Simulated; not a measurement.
Results of a calculation; reference values are marked as such.
All-electron atom: Cm II in [Rn] 5f7 7s2 (the NIST ground configuration). Level of theory: scalar-relativistic Kohn-Sham, B86b exchange with PBE correlation, spin-polarised, spherical densities, finite nucleus; open shells are filled with parallel spins first (spin-orbit coupling, left out, can overturn this in heavy ions); Fermi nuclear charge, rms radius 5.8153 fm (a radial shooting solver on a logarithmic mesh with Libxc functionals).

Normalised radial functions P(r) = r R(r), r in bohr:

```
   r/bohr * 6s down (the largest magnitude, 1.04, reaches the edge; | marks zero)
0.0008415                             | *
 0.001159                             | *
 0.001583                             |  *
  0.00218                             |  *
 0.003003                             |  *
 0.004102                             |   *
 0.005649                             |   *
 0.007717                             |  *
  0.01063                             | *
  0.01452                             *
  0.01999                          *  |
  0.02732                        *    |
  0.03762                        *    |
   0.0518                           * |
  0.07077                             |  *
  0.09746                             |      *
   0.1332                             |   *
   0.1834                       *     |
   0.2505                   *         |
    0.345                             | *
   0.4713                             |              *
    0.649                             |      *
   0.8938             *               |
    1.221  *                          |
    1.682         *                   |
    2.297                     *       |
    3.164                           * |
    4.322                             *
    5.952                             *
    8.131                             *
     11.2                             *
```

6s down: eigenvalue -61.310 eV, 5 radial nodes at r = 0.0142, 0.0591, 0.152, 0.333, 0.716 bohr, <r> = 1.35 bohr, 90 % of the charge inside 1.93 bohr.

The run behind this took 0.36 s of wall time on one thread (processor not recorded).
